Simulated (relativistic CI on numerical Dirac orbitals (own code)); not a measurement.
Lr⁴⁴⁺: computed level list

Method of calculation: Dirac-Coulomb-Breit CI, separate exchange-only KLI orbitals for each configuration, model QED (radiative potential, 1s self-energy scaled to tabulated hydrogen-like ionisation energies), unscaled Slater integrals (own radial code, finite nucleus).

CI space (outside the closed core [Ar] 3d10): 4s2 4p6 4d10 4f13, 4s2 4p6 4d9 4f14, 4s2 4p6 4d10 4f12 5s, 4s2 4p6 4d10 4f11 5s2, 4s2 4p6 4d10 4f12 5p, 4s2 4p5 4d10 4f14, 4s2 4p6 4d10 4f11 5s 5p, 4s2 4p6 4d10 4f12 5d, 4s2 4p6 4d9 4f13 5s, 4s2 4p6 4d10 4f11 5p2, 4s2 4p6 4d10 4f11 5s 5d, 4s2 4p6 4d9 4f12 5s2, 4s 4p6 4d10 4f14, 4s2 4p6 4d8 4f14 5s, 4s2 4p6 4d10 4f12 5f, 4s2 4p6 4d10 4f11 5p 5d, 4s2 4p6 4d9 4f12 5s 5p, 4s2 4p6 4d9 4f13 5p, 4s2 4p6 4d10 4f12 6s, 4s2 4p6 4d8 4f14 5p, 4s2 4p6 4d10 4f12 5g, 4s2 4p6 4d10 4f11 5d2, 4s2 4p6 4d9 4f12 5p2, 4s2 4p6 4d8 4f13 5s2, 4s2 4p6 4d10 4f12 6p, 4s2 4p6 4d9 4f13 5d, 4s2 4p5 4d10 4f12 5s2, 4s2 4p6 4d8 4f14 5d, 4s2 4p6 4d10 4f12 6d, 4s2 4p5 4d10 4f13 5s, 4s2 4p5 4d9 4f14 5s, 4s2 4p6 4d10 4f12 7s, 4s2 4p6 4d9 4f13 6s, 4p6 4d10 4f14 5s. Levels of other configurations are missing.

| No. | Configuration | Term | J | E (10³ cm⁻¹) | % | Landé g | jj configuration (%) |
| --- | --- | --- | --- | --- | --- | --- | --- |
| 41 | 4f12(3P) 5p | 2D° | 5/2 | 3576.8 | 27 | 1.064 | 4f5/2^5 4f7/2^7 5p1/2 (96) |
| 42 | 4f12(1I) 5p | 2K° | 13/2 | 3584.3 | 69 | 0.974 | 4f5/2^5 4f7/2^7 5p1/2 (98) |
| 43 | 4f12(1I) 5p | 2H° | 11/2 | 3590.1 | 61 | 1.035 | 4f5/2^5 4f7/2^7 5p1/2 (98) |
| 44 | 4f12(3P) 5p | 4P° | 1/2 | 3598.7 | 52 | 1.789 | 4f5/2^5 4f7/2^7 5p1/2 (100) |
| 45 | 4s2 4p6 4d9 4f14 | 2D | 5/2 | 3611.6 | 100 | 1.192 | 4d5/2^5 (100) |
| 46 | 4f12(3P) 5p | 4D° | 3/2 | 3614.0 | 47 | 1.253 | 4f5/2^5 4f7/2^7 5p1/2 (100) |
| 47 | 4f12(3H) 5p | 4I° | 9/2 | 3691.6 | 50 | 0.838 | 4f5/2^4 4f7/2^8 5p1/2 (100) |
| 48 | 4f12(3H) 5p | 2G° | 7/2 | 3710.8 | 42 | 0.885 | 4f5/2^4 4f7/2^8 5p1/2 (100) |
| 49 | 4f12(1D) 5p | 2F° | 5/2 | 3745.6 | 44 | 0.883 | 4f5/2^4 4f7/2^8 5p1/2 (97) |
| 50 | 4f12(1D) 5p | 2D° | 3/2 | 3756.1 | 41 | 0.980 | 4f5/2^4 4f7/2^8 5p1/2 (97) |
| 51 | 4f12(1S) 5p | 2P° | 1/2 | 3869.7 | 68 | 0.658 | 4f5/2^4 4f7/2^8 5p1/2 (97) |
| 52 | 4s2 4p6 4d9 4f14 | 2D | 3/2 | 4276.5 | 100 | 0.790 | 4d3/2^3 4d5/2^6 (100) |
| 53 | 4f12(3H) 5p | 4I° | 15/2 | 4638.3 | 93 | 1.184 | 4f7/2^6 5p3/2 (98) |
| 54 | 4f12(3H) 5p | 2G° | 9/2 | 4648.2 | 62 | 1.109 | 4f7/2^6 5p3/2 (98) |
| 55 | 4f12(3F) 5p | 4G° | 11/2 | 4649.7 | 47 | 1.166 | 4f7/2^6 5p3/2 (98) |
| 56 | 4f12(1G) 5p | 2G° | 9/2 | 4665.6 | 45 | 1.169 | 4f7/2^6 5p3/2 (100) |
| 57 | 4f12(3F) 5p | 2F° | 7/2 | 4668.4 | 48 | 1.146 | 4f7/2^6 5p3/2 (99) |
| 58 | 4f12(3H) 5p | 4H° | 13/2 | 4668.4 | 66 | 1.169 | 4f7/2^6 5p3/2 (98) |
| 59 | 4f12(3F) 5p | 2D° | 5/2 | 4672.9 | 41 | 1.034 | 4f7/2^6 5p3/2 (99) |
| 60 | 4f12(3F) 5p | 4G° | 11/2 | 4682.4 | 47 | 1.164 | 4f7/2^6 5p3/2 (98) |
| 61 | 4f12(1D) 5p | 2D° | 5/2 | 4713.4 | 50 | 1.166 | 4f7/2^6 5p3/2 (98) |
| 62 | 4f12(1D) 5p | 2P° | 3/2 | 4724.5 | 45 | 1.134 | 4f7/2^6 5p3/2 (96) |
| 63 | 4f12(1D) 5p | 2F° | 7/2 | 4739.4 | 51 | 1.171 | 4f7/2^6 5p3/2 (98) |
| 64 | 4f12(1D) 5p | 2P° | 1/2 | 4745.4 | 59 | 0.754 | 4f7/2^6 5p3/2 (97) |
| 65 | 4f12(3H) 5p | 4G° | 7/2 | 4818.7 | 57 | 0.994 | 4f5/2^5 4f7/2^7 5p3/2 (99) |
| 66 | 4f12(3H) 5p | 4I° | 13/2 | 4825.8 | 69 | 1.096 | 4f5/2^5 4f7/2^7 5p3/2 (100) |
| 67 | 4f12(1S) 5p | 2P° | 3/2 | 4826.3 | 39 | 1.334 | 4f7/2^6 5p3/2 (97) |
| 68 | 4f12(3H) 5p | 4G° | 9/2 | 4831.8 | 42 | 1.060 | 4f5/2^5 4f7/2^7 5p3/2 (99) |
| 69 | 4f12(3H) 5p | 4H° | 11/2 | 4847.4 | 39 | 1.101 | 4f5/2^5 4f7/2^7 5p3/2 (99) |
| 70 | 4f12(3F) 5p | 4D° | 5/2 | 4850.1 | 25 | 1.020 | 4f5/2^5 4f7/2^7 5p3/2 (98) |

Energies count from the lowest computed level; ° marks odd parity. Percentages are summed over parent terms; the parents shown are those of the largest component, closed shells are left out there. Filled j subshells are mostly left out of the jj labels.

The mean weight of the leading LS term, summed over parents, in these 30 levels is 54 %, and that of the leading jj configuration (from the same eigenvectors) 98 %, so jj coupling describes them better and the LS labels are nominal.

At this charge energies of transitions that change n are usually good to better than 1 %, and those within a shell (Δn = 0) to a few per cent.

LS names give the leading component of a level, which can be under half, so a name can repeat, a term be missing and a line seem to break the LS rules.

Run time: the run behind this took 15 s of wall time on one thread (processor not recorded).
